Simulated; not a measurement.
Reactions of AlH$_{5}$O$_{3}$Si (`[OH][Al]([OH])[O][SiH3]`).

Calculated with an electronic-structure code (gas phase, PBE0-D4/def2-TZVP geometries, no zero-point term in ΔE). CCSD(T)/CBS is the MP2 limit (def2-TZVPP, def2-QZVPP) plus CCSD(T) − MP2 in def2-TZVPP, frozen cores. This one scheme is used for every species. Functionals use def2-TZVPP. B3LYP here is the variant with VWN-RPA as its local correlation; programs differ in this. For Ge outer-core shells are correlated without core-valence functions, which leaves a few kJ/mol of doubt a bond. Scalar relativity is left out up to krypton. Each species was taken in one conformer, which may not be the lowest.

```json
{"reaction": "`[OH][Al]([OH])[O][SiH3]` + `N=C=CF` → `N=C=C(F)[SiH3]` + `[OH][Al]([OH])[OH]`", "CCSD(T)/CBS(def2) (kJ/mol)": "95"}
{"reaction": "`[OH][Al]([OH])[O][SiH3]` + H–F → `[OH][Al]([F])[O][SiH3]` + H₂O", "CCSD(T)/CBS(def2) (kJ/mol)": "-46"}
{"reaction": "`[OH][Al]([OH])[O][SiH3]` + `[CH2]1[NH][GeH2]1` → `[SiH3][GeH]1[CH2][NH]1` + `[OH][Al]([OH])[OH]`", "CCSD(T)/CBS(def2) (kJ/mol)": "?"}
{"reaction": "`[OH][Al]([OH])[O][SiH3]` + NH₃ → `N[SiH3]` + `[OH][Al]([OH])[OH]`", "CCSD(T)/CBS(def2) (kJ/mol)": "67"}
{"reaction": "`[OH][Al]([OH])[O][SiH3]` + CH₃NH₂ → `C[NH][Al]([OH])[OH]` + `O[SiH3]`", "CCSD(T)/CBS(def2) (kJ/mol)": "75"}
{"reaction": "`[OH][Al]([OH])[O][SiH3]` → `[OH][Al]([OH])[OH]` + `[SiH2]`", "CCSD(T)/CBS(def2) (kJ/mol)": "343"}
{"reaction": "`[OH][Al]([OH])[O][SiH3]` + CH₄ → `[CH3][Al]([OH])[O][SiH3]` + H₂O", "CCSD(T)/CBS(def2) (kJ/mol)": "?"}
{"reaction": "`[OH][Al]([OH])[O][SiH3]` + H₂S → `[OH][Al]([OH])[SH]` + `O[SiH3]`", "CCSD(T)/CBS(def2) (kJ/mol)": "49"}
{"reaction": "`[OH][Al]([OH])[O][SiH3]` + HCl → `[OH][Al]([Cl])[O][SiH3]` + H₂O", "CCSD(T)/CBS(def2) (kJ/mol)": "-28"}
{"reaction": "`[OH][Al]([OH])[O][SiH3]` + NH₃ → `[NH2][Al]([OH])[OH]` + `O[SiH3]`", "CCSD(T)/CBS(def2) (kJ/mol)": "?"}
```

(1) Fill in the missing values. (Best estimate.)

Largest T1 diagnostic: 0.015, for `N=C=C(F)[SiH3]`.

## Answers

(1) The program gave: `[OH][Al]([OH])[O][SiH3]` + `[CH2]1[NH][GeH2]1` → `[SiH3][GeH]1[CH2][NH]1` + `[OH][Al]([OH])[OH]`: +77.3 kJ/mol; `[OH][Al]([OH])[O][SiH3]` + CH₄ → `[CH3][Al]([OH])[O][SiH3]` + H₂O: +131.5 kJ/mol; `[OH][Al]([OH])[O][SiH3]` + NH₃ → `[NH2][Al]([OH])[OH]` + `O[SiH3]`: +73.1 kJ/mol.

Wall-clock times of runs on species here (2 to 12 atoms): PBE0-D4/def2-TZVPP single point (22 runs), 0.15 to 6.5 s each on 2 to 4 threads; CCSD(T)/def2-TZVPP single point (22 runs), 0.25 s to 3.4 min each on 2 to 4 threads, plus one NVIDIA H100 GPU for 3 of the runs; PBE0-D4/def2-TZVP relaxation (22 runs), 0.6 s to 2.6 min each on 2 to 4 threads, plus one NVIDIA H100 GPU for one of the runs; PBE0-D4/def2-TZVP vibrational analysis (18 runs), 0.8 s to 2.9 min each on 2 to 4 threads. They ran on various AMD EPYC, Arm Neoverse and Intel Xeon processors (where recorded). Some hosts and some GPUs were shared, so the times are rough. The program was a development build.
